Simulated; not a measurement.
Computed with an electronic-structure code on PBE0-D4/def2-TZVP structures; ΔE is electronic, products minus reactants. CCSD(T)/CBS is the MP2 limit (def2-TZVPP, def2-QZVPP) plus CCSD(T) − MP2 in def2-TZVPP, frozen cores. DFT in def2-TZVPP. For Br outer-core shells are correlated without core-valence functions, which leaves a few kJ/mol of doubt a bond. Scalar relativity is left out up to krypton. One conformer a species, not always the lowest.

Consider the formal exchange of groups at a C–C bond: `CCCCC(C)=O` + `[NH2][AlH][Br]` → `[CH3][Al]([NH2])[Br]` + `CCCC(C)=O`.

`CCCCC(C)=O`:

```xyz
19

C    -0.950   -2.048    1.838
C    -0.096   -1.217    0.896
C    -0.919   -0.518   -0.175
C    -0.082    0.327   -1.115
C     0.457    1.599   -0.498
C     1.542    2.301   -1.269
O     0.038    2.035    0.546
H    -0.342   -2.549    2.595
H    -1.504   -2.819    1.294
H    -1.679   -1.422    2.358
H     0.652   -1.858    0.414
H     0.457   -0.467    1.469
H    -1.468   -1.266   -0.757
H    -1.666    0.123    0.304
H     0.756   -0.245   -1.531
H    -0.671    0.645   -1.986
H     1.303    2.349   -2.335
H     1.700    3.302   -0.871
H     2.471    1.729   -1.177
```

`[NH2][AlH][Br]`:

Cartesian coordinates in Å:
```
N 0.062 0.912 -0.417
Al 0.141 -0.664 0.354
Br -1.758 -1.884 0.423
H 0.844 1.540 -0.505
H -0.764 1.311 -0.831
H 1.474 -1.215 0.976
```

`[CH3][Al]([NH2])[Br]`:

```xyz
9

C    -1.021   -1.046    0.406
Al    0.043    0.277   -0.526
N     1.421    1.108    0.187
Br   -0.446    0.853   -2.665
H    -1.031   -1.992   -0.142
H    -0.643   -1.240    1.413
H    -2.060   -0.717    0.491
H     1.760    0.961    1.123
H     1.979    1.798   -0.289
```

`CCCC(C)=O`:

Cartesian coordinates in Å:
```
C -1.879 0.067 0.131
C -0.659 0.436 0.959
C 0.460 -0.600 0.860
C 1.005 -0.779 -0.538
C 1.528 0.453 -1.233
O 1.024 -1.858 -1.077
H -2.668 0.814 0.235
H -1.636 -0.014 -0.932
H -2.285 -0.898 0.443
H -0.283 1.419 0.657
H -0.944 0.534 2.011
H 1.294 -0.296 1.503
H 0.113 -1.578 1.202
H 2.082 0.163 -2.124
H 0.689 1.090 -1.530
H 2.159 1.047 -0.568
```

Q: Is it downhill or uphill in electronic energy at CCSD(T)/CBS, and by how much? (Best estimate.)

A: the program gave: Downhill: ΔE = -43.1 kJ/mol.

Q: What do these levels give: PBE0-D4, B2PLYP, PBE0, MP2/def2-QZVPP, HF/CBS(def2), CCSD/CBS(def2)? (Estimate.)

A: Computed: PBE0-D4 -43.3, B2PLYP -43.6, PBE0 -42.8, MP2/def2-QZVPP -45.1, HF/CBS(def2) -35.3, CCSD/CBS(def2) -42.3 kJ/mol.

Largest T1 diagnostic among the species: 0.012.

In def2-TZVPP, CCSD(T) changes the Hartree–Fock value by −6.6 kJ/mol (the triples alone add −0.7 kJ/mol) and MP2 changes it by −9.1 kJ/mol.

Wall times of runs on species here (6 to 19 atoms): PBE0-D4/def2-TZVPP single point (4 runs), 1.4 to 6 s each on 2 to 4 threads, plus one NVIDIA H100 GPU for 2 of the runs; MP2/def2-QZVPP single point (4 runs), 6.5 to 16 s each on 2 to 4 threads, plus one NVIDIA H100 GPU for 2 of the runs; CCSD(T)/def2-TZVPP single point (4 runs), 10 to 42 s each on 2 to 4 threads, plus one NVIDIA H100 GPU for 2 of the runs; PBE0-D4/def2-TZVP relaxation (4 runs), 13 to 33 s each on 2 to 4 threads, plus one NVIDIA H100 GPU for 2 of the runs; PBE0-D4/def2-TZVP vibrational analysis (2 runs), 62 to 80 s each on 2 to 4 threads. The processor was AMD EPYC 7R13 (where recorded). Some hosts and some GPUs were shared, and the program was a development build.
